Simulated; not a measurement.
The numbers below are computed, except where a source is named.
Lr3.5+, configuration [Hg] 5f14 6p(up 2.75, down 2.75) (fractional occupations, a model configuration).

Level of theory: scalar-relativistic Kohn-Sham, BLYP, spin-polarised, spherical densities, point nucleus (a radial shooting solver on a logarithmic mesh with Libxc functionals).

Energy parts (eV):
| part | energy |
|---|---|
| total | -1021736.60 |
| kinetic | 1280355.47 |
| electron-nucleus | -2656209.09 |
| Hartree | 369988.41 |
| exchange-correlation | -15871.39 |

Orbitals (lengths in bohr, moments of r in powers of bohr; <r^-3> diverges for s and p1/2):
| orbital | occ. | eigenvalue (eV) | <r^-3> |
|---|---|---|---|
| 1s | 2 | -154396.6 | - |
| 2s | 2 | -30236.11 | - |
| 2p | 6 | -23862.85 | 78290 |
| 3s | 2 | -7921.001 | - |
| 3p | 6 | -6198.610 | 19880 |
| 3d | 10 | -4980.401 | 1956 |
| 4s | 2 | -2169.038 | - |
| 4p | 6 | -1610.485 | 5542 |
| 4d | 10 | -1146.214 | 507.6 |
| 4f | 14 | -685.8072 | 117.9 |
| 5s | 2 | -533.0127 | - |
| 5p | 6 | -352.4751 | 1469 |
| 5d | 10 | -191.1772 | 113.8 |
| 6s | 2 | -104.1839 | - |
| 6p | 5.5 | -62.1845 | 227.8 |
| 5f | 14 | -44.7523 | 14.94 |

The highest occupied level is 5f at -44.752 eV. Summed over all electrons, <r^2> = 44.69 bohr^2, which gives a Langevin (diamagnetic) susceptibility term of -35.4 x 10^-6 cm^3/mol. The density falls to 0.001 e/bohr^3 at r = 3.16 bohr.

Time and hardware: the calculation behind this took 0.52 s on one thread (processor not recorded).
